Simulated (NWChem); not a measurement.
```csv
,SMILES,formula,geometry optimised at
A,N#CC[SiH2]F,C2H4FNSi,PBE0/def2-SVP
B,CC#C[SiH2]F,C3H5FSi,B3LYP/6-31G* (spherical d)
C,C#C/C(F)=C\Cl,C4H2ClF,PBE0/def2-SVP
D,B,BH3,PBE-D3(BJ)/def2-SVP
```

**Question.** Rank by dipole moment, lowest first, as NWChem gives it at PBE0/aug-cc-pVDZ. Flexible species stand in one conformer each, which need not be the lowest.

**Answer.** D (0.00 D), C (0.61 D), B (2.84 D), A (4.47 D)
